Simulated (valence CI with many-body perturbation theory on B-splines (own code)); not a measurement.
Results of a calculation; reference values are marked as such.
Sensitivity of CI+MBPT for Bh XXXVI

Level of theory: valence CI with perturbative core correlation (CI+MBPT): four valence electrons over a frozen Dirac-Fock core [Xe] 4f14, a basis of 6 s, 6 p, 5 d, 5 f, 1 g functions for each j, with the one-electron correlation potential Σ1, the two-electron term Σ2, the three-electron term Σ3, Breit, model QED; selected CI, second order for the rest, scaled by the run's own slope (own B-spline code, finite nucleus).

No measured spectrum was set against this ion. As an estimate, large intervals hold to a few tenths of a per cent, small ones and those within an open d or f shell to about a per cent. Only levels of the ground parity were solved; by the run's estimate the other parity begins above the list, which can be wrong where configurations are misplaced.

The reference run has the lowest level (5d3/2^4) J=0 and an ionisation energy of 1198.77 eV. Its largest variational space holds 8350 state functions.

Levels are named by their leading jj configuration (3d3/2^4 stands for four electrons in 3d with j = 3/2), which in mixed levels can hold well under half, so a name can repeat and another be missing. Letters in brackets count levels of one name in rising energy.

Changed runs:
A. correlating orbitals by l 3 3 3 3 1 → 4 4 0 0 0
B. orbitals per symmetry with explicit Σ2 and valence Breit (the others get mean screening factors) 5 → 7
C. lowest core n in screening and Σ2 4 → 1
D. factor on the speed of light 1 → 0.9 (bad on purpose)

Excitation energies of the reference run in cm⁻¹, and shifts in cm⁻¹:

| Level | Reference | A | B | C | D |
| --- | --- | --- | --- | --- | --- |
| (5d3/2^3 5d5/2) J=1 | 218012 | -445 | +2.8 | +15 | +57704 |
| (5d3/2^3 5d5/2) J=4 | 249836 | +424 | -0.3 | +6.1 | +57781 |
| (5d3/2^3 5d5/2) J=2 | 255857 | +597 | -0.5 | -0.6 | +58532 |
| (5d3/2^3 5d5/2) J=3 | 263148 | +749 | -0.7 | -6.8 | +58380 |
| (5d3/2^2 5d5/2^2) J=2 [a] | 457364 | -164 | +2.8 | +26 | +114693 |
| (5d3/2^2 5d5/2^2) J=0 [a] | 458210 | -526 | +3.2 | +32 | +115541 |
| (5d3/2^2 5d5/2^2) J=4 [a] | 467437 | -73 | +2.4 | +26 | +115642 |
| (5d3/2^2 5d5/2^2) J=3 [a] | 469762 | +11 | +2.7 | +18 | +115790 |
| (5d3/2^2 5d5/2^2) J=5 | 481434 | +435 | +1.0 | +19 | +115398 |
| (5d3/2^2 5d5/2^2) J=6 | 491032 | +725 | -0.4 | +20 | +115461 |
| (5d3/2^2 5d5/2^2) J=1 | 491150 | +665 | -0.1 | +14 | +115938 |
| (5d3/2^2 5d5/2^2) J=3 [b] | 498323 | +959 | -0.9 | +10 | +115286 |
| Ionisation energy (eV) | 1198.77 | -0.11 | +0.00063 | -0.0096 | +2.32 |

Timing: 5 timed runs behind this needed 37 s to 1.7 min of wall time each (median 50 s), on one thread of Arm Neoverse V2. The hosts were shared, so the times are rough.
